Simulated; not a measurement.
Rf+, configuration [Rn] 5f14 7s2 6f1 (not the ground configuration).

Method: Dirac Kohn-Sham, PBE, spin-unpolarised, spherical densities, point nucleus; open shells are shared between the two j in proportion to 2j + 1; computed with a radial shooting solver on a logarithmic mesh with Libxc functionals.

Energy parts (eV):
part                       energy
total                 -1055213.35
kinetic                1416153.07
electron-nucleus      -2838567.27
Hartree                 383701.69
exchange-correlation    -16500.84

Orbitals (lengths in bohr, moments of r in powers of bohr; r(max) is where P^2 peaks; r(90%) holds 90 % of the orbital's charge):
orbital      occ.  eigenvalue (eV)       <r^4>      <r>  r(90%)    r(max)
1s1/2           2        -157799.9   9.753e-08  0.01119  0.0211  0.006307
2s1/2           2        -30968.75  0.00001235  0.04609  0.0738   0.03963
2p1/2           2        -29945.24   6.779e-06  0.03659  0.0632   0.02710
2p3/2           4        -22734.72  0.00001647  0.04864  0.0792   0.03777
3s1/2           2        -8119.978   0.0004408   0.1211   0.180    0.1130
3p1/2           2        -7661.225   0.0003658   0.1129   0.172    0.1038
3p3/2           4        -5946.873   0.0006949   0.1344   0.202    0.1247
3d3/2           4        -5269.976   0.0004256   0.1151   0.179   0.09488
3d5/2           6        -4952.608   0.0005053   0.1211   0.187    0.1002
4s1/2           2        -2223.041    0.008466   0.2607   0.374    0.2505
4p1/2           2        -2010.462    0.008380   0.2574   0.374    0.2456
4p3/2           4        -1536.927     0.01469   0.2977   0.429    0.2846
4d3/2           4        -1215.407     0.01439   0.2904   0.429    0.2708
4d5/2           6        -1133.763     0.01660   0.3016   0.444    0.2813
4f5/2           6        -710.2142     0.01470   0.2827   0.433    0.2329
4f7/2           8        -687.0174     0.01572   0.2880   0.440    0.2374
5s1/2           2        -537.5665      0.1326   0.5250   0.740    0.5055
5p1/2           2        -448.2690      0.1511   0.5390   0.765    0.5145
5p3/2           4        -321.4438      0.2690   0.6225   0.884    0.5906
5d3/2           4        -194.3202      0.3958   0.6733   0.976    0.6198
5d5/2           6        -175.8720      0.4661   0.7010    1.02    0.6429
6s1/2           2         -91.9577       3.009    1.139    1.62     1.047
6p1/2           2         -64.2664       4.608    1.254    1.80     1.125
6p3/2           4         -43.4112       9.995    1.516    2.19     1.338
5f5/2           6         -33.6142       2.052   0.9248    1.45    0.7355
5f7/2           8         -30.6211       2.372   0.9533    1.50    0.7512
7s1/2           2         -16.5715       120.1    2.852    4.08     2.549
6f5/2    0.428571          -2.5173        7841    7.937    11.7     7.313
6f7/2    0.571429          -2.5095        7958    7.978    11.8     7.348

The highest occupied level is 6f7/2 at -2.509 eV. The density falls to 0.001 e/bohr^3 at r = 4.48 bohr. Summed over all electrons, <r^2> = 133.3 bohr^2, which gives a Langevin (diamagnetic) susceptibility term of -106 x 10^-6 cm^3/mol.

Timing: the calculation behind this took 0.28 s of wall time on one thread (processor not recorded).
